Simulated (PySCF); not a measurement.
From one molecule to another.

First species: C7H12OSSi.
SMILES: `CC(=S)[C@@H]1C=C(C[SiH2]1)OC`

Second species: C₅H₁₁ClSi₂.
Atom-mapped SMILES: `[CH2:1]=[CH:2][Si@H:3]([Cl:4])[SiH2:5][CH:6]1[CH2:7][CH2:8]1` (hydrogens: H9, H10 on C1; H11 on C2; H12 on Si3; H13, H14 on Si5; H15 on C6; H16, H17 on C7; H18, H19 on C8)

Levels: PBE0/pcSseg-1 for HOMO energy, LUMO energy and HOMO–LUMO gap. Geometries: GFN2-xTB. All species are isolated and taken at one optimised geometry, non-relativistic unless stated. Electronic properties by PySCF.

Dipoles, sizes and rotational constants follow the conformer. The torsions of the flexible species, by atom-mapped SMILES:
- `[CH2:1]=[CH:2][Si@H:3]([Cl:4])[SiH2:5][CH:6]1[CH2:7][CH2:8]1`: C1–C2–Si3–Cl4 172°, C2–Si3–Si5–C6 -60°, Si3–Si5–C6–C7 -139°

The conformers of `COC1=C[C@@H](C(C)=S)[SiH2]C1` aren't listed.

```csv
property,column X,column Y
HOMO energy,-7.65 eV,-5.99 eV
LUMO energy,-0.68 eV,-1.65 eV
HOMO–LUMO gap,6.97 eV,4.34 eV
```

**Question.** Which column belongs to which species?

**Answer.** Column X is the second species and column Y the first. The first has 22 atoms and 92 electrons, the second 19 and 86.

**Question.** How does each property change from the first species to the second?

**Answer.** HOMO energy -1.66 eV; LUMO energy +0.97 eV; HOMO–LUMO gap +2.63 eV.

Of two timed runs behind this (PBE0/pcSseg-1 NMR shielding; inputs of 19 to 22 atoms), the shorter took 75 s of wall time and the longer 2.2 min, on one thread of Arm Neoverse N1. The hosts were shared with other jobs, which can slow a run.
